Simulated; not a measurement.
# Abstraction of F: C2H3FSn + GeF3 → C2H3Sn + GeF4

Species: C2H3FSn `C#[C][SnH2][F]`, singlet; GeF3 `[F][Ge]([F])[F]`, doublet; C2H3Sn `C#[C][SnH2]`, doublet; GeF4 `[F][Ge]([F])([F])[F]`, singlet. A radical takes F: the energy is the difference in strength between the Sn–F bond broken and the Ge–F bond made.

Shapes, held fixed at every level: PBE0-D4/def2-TZVP. Programs: an electronic-structure code. The zero-point and thermal change to 298 K, harmonic and unscaled (PBE0-D4/def2-TZVP), is -0.9 kJ/mol.

```csv
level,kind,ΔH(298 K) (kJ/mol),less CCSD(T)/def2-TZVPP
HF/def2-TZVPP,Hartree–Fock,-56.8,+0.5
PBE-D4/def2-TZVPP,GGA,-23.7,+33.6
B3LYP-D4/def2-TZVPP,global hybrid,-29.4,+27.9
PBE0-D4/def2-TZVPP,global hybrid,-38.8,+18.5
wB97M-V/def2-TZVPP,range-separated hybrid,-35.9,+21.4
CCSD/def2-SVP,coupled cluster or CI,-64.3,-7.0
CCSD/def2-TZVPP,coupled cluster or CI,-59.6,-2.3
CCSD(T)/def2-TZVPP,coupled cluster or CI,-57.3,0.0
```

The highest level, CCSD(T)/def2-TZVPP, gives ΔH(298 K) = -57.3 kJ/mol; the levels span -64.3 to -23.7. The column of differences is taken from that level and isn't an error. No measured value is set beside it here. Open shells run unrestricted unless RO is named. For atoms past krypton def2 sets carry core potentials with scalar relativity. Relativity is left out for Ge unless named. Correlated rows may include outer-core shells of Ge, Sn, which these sets cover unevenly.

Time and hardware: 28 timed runs behind this (inputs of 4 to 7 atoms) took 0.7 s to 3.2 min of wall time each (median 5.8 s), on 2 to 4 threads of Intel Xeon 6975P-C (where recorded). Some hosts were shared with other jobs. The program was a development build.
